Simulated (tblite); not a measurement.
Compound: C8H12Cl2.
Atom-mapped SMILES: `[CH3:1][C@@H:2]1[CH2:3][CH2:4][CH2:5][C:6](=[C:7]([Cl:8])[Cl:9])[CH2:10]1` (hydrogens: H11, H12, H13 on C1; H14 on C2; H15, H16 on C3; H17, H18 on C4; H19, H20 on C5; H21, H22 on C10)

The geometry is computed with GFN2-xTB (gas phase).

(1) Give the optimised bond lengths and angles.

Answers

(1) 
| bond | length (pm) |
| --- | --- |
| C1–C2 | 152.5 |
| C2–C3 | 152.8 |
| C3–C4 | 152.5 |
| C4–C5 | 153.1 |
| C5–C6 | 150.0 |
| C6=C7 | 132.8 |
| C7–Cl8 | 173.0 |
| C7–Cl9 | 172.9 |
| C6–C10 | 149.9 |
| C2–C10 | 153.6 |
| C1–H11, C1–H12, C1–H13 | 108.8 |
| C2–H14 | 109.5 |
| C3–H15 | 109.3 |
| C3–H16 | 109.2 |
| C4–H17 | 109.2 |
| C4–H18 | 109.1 |
| C5–H19 | 109.3 |
| C5–H20 | 108.8 |
| C10–H21 | 109.3 |
| C10–H22 | 108.9 |

Bonds in one row agree within 1 pm and their mean is given. A selection of angles:
| angle | degrees |
| --- | --- |
| C1–C2–C3 | 111.0 |
| C1–C2–C10 | 110.5 |
| C3–C2–C10 | 109.6 |
| C2–C3–C4 | 111.0 |
| C3–C4–C5 | 110.5 |
| C4–C5–C6 | 109.2 |
| C5–C6–C7 | 123.0 |
| C5–C6–C10 | 113.7 |
| C7–C6–C10 | 123.1 |
| C6–C7–Cl8 | 123.8 |
| C6–C7–Cl9 | 123.9 |
| Cl8–C7–Cl9 | 112.2 |
| C2–C10–C6 | 109.9 |

Torsions: C1–C2–C3–C4 180° (antiperiplanar); C2–C3–C4–C5 58° (synclinal); C3–C4–C5–C6 -56° (synclinal); C4–C5–C6–C7 -120° (anticlinal); C5–C6–C7–Cl8 -2° (synperiplanar); C5–C6–C10–C2 -57° (synclinal); C1–C2–C10–C6 179° (antiperiplanar).

The 6-membered ring C2–C3–C4–C5–C6–C10 has internal angles of 109.2° to 113.7° (sum 664°, against 720° for a flat polygon); it is puckered, 0.24 Å rms from its mean plane, widest ring torsion 58°. Of the pairs four or more bonds apart, Cl8···H20 is among the closest relative to their van der Waals radii: 2.57 Å, 87 % of the sum of Bondi's values. The 8 C–C bonds span 1.328 Å (C6=C7, drawn double) to 1.536 Å (C2–C10, drawn single), a spread of 0.208 Å.

Point group: C1 (no symmetry element, even within 0.4 Å). Its GFN2-xTB frequencies are all real (lowest 60 cm⁻¹). One conformer, not necessarily the lowest.

Wall time of the runs with 22 atoms in the input: GFN2-xTB geometry optimisation, 1 s; GFN2-xTB harmonic vibrations run, 1.3 s. They ran on one thread of Intel Xeon Platinum 8581C. This isn't a like-for-like benchmark. The hosts were shared, so the times are rough.
